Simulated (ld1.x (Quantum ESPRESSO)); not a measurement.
Building the PAW potential for curium (Cm) (PBE, scalar-relativistic).

```json
{
 "Element": "Cm (Z = 96)",
 "Generator": "ld1.x (Quantum ESPRESSO) 7.5",
 "Type": "PAW",
 "Functional": "PBE",
 "Relativity": "scalar-relativistic",
 "Frozen core": "[Xe] 4f14 5d10",
 "Valence charge": "18",
 "Reference configuration": "5f7 6s2 6p6 6d1.5 7s1.5 7p0",
 "Partial waves": "6s (bound): rcut 1.90, rcutus 2.25 bohr; 7s (bound): rcut 1.90, rcutus 2.25 bohr; 6p (bound): rcut 2.55, rcutus 2.95 bohr; 7p (bound, empty): rcut 2.55, rcutus 2.95 bohr; 6d (bound): rcut 2.40, rcutus 3.10 bohr; 6d channel at 1.4 Ry: rcut 2.40, rcutus 3.10 bohr; 5f (bound): rcut 0.90, rcutus 1.25 bohr; 5f channel at 2.25 Ry: rcut 0.90, rcutus 1.25 bohr",
 "Local potential": "all-electron potential smoothed inside 1.80 bohr (lloc = -1)",
 "Core correction": "Bessel-smoothed model core, default radius (core density twice the valence density)",
 "Augmentation charge": "BESSEL, radius 0.80 bohr"
}
```

Calculated quality:

```
Configuration tests                       : test run stopped at test 1 of 7 (negative rho)
Lowest eigenvalue of the overlap operator : -0.29 (p channel); it is negative, so in a basis up to 400 Ry S is not positive definite and the file is unfit for use
```

The ghost test of this file was not conclusive. Its overlap operator is not positive definite in a basis up to 400 Ry (lowest eigenvalue p -0.29, d -0.15), so the file is unfit for use: the generalised eigenproblem breaks down once the basis is large enough, and its test numbers describe a broken file.

Generation and tests took about 2.6 s on one core of a shared server CPU.
